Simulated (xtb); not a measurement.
C₄CoO₄, charge -1, singlet, at a GFN2-xTB geometry of the parent state (such geometries of metal compounds can be far from the true shape) (the multiplicity is a formal guess).

Here is a job for xtb.
```
$ xtb mol.xyz --gfn 0 --chrg -1 --uhf 0 --json

# file mol.xyz
9

Co    -0.00000000     0.00000000    -0.00000000
O      1.34380130     1.24503415    -2.27102784
C      0.86099741     0.75018521    -1.36126207
O     -0.10742565    -1.32367666     2.59804143
C     -0.01698677    -0.80387044     1.58449758
O     -0.43982013    -2.49503246    -1.44735991
C     -0.31409387    -1.50642719    -0.88834170
O     -0.79655552     2.57367497     1.12034632
C     -0.52991678     1.56011242     0.66510619
```

Question: What is the computed HOMO-LUMO gap (GFN0-xTB in xtb 6.7.1)?

Answer: 2.21 eV

Question: What is the computed total energy (GFN0-xTB)?

Answer: -26.832248 Ha

Question: What is the computed partial charges in atom order (GFN0-xTB)?

Answer: Co1 1.07, O2 -0.36, C3 -0.16, O4 -0.36, C5 -0.16, O6 -0.36, C7 -0.16, O8 -0.36, C9 -0.16
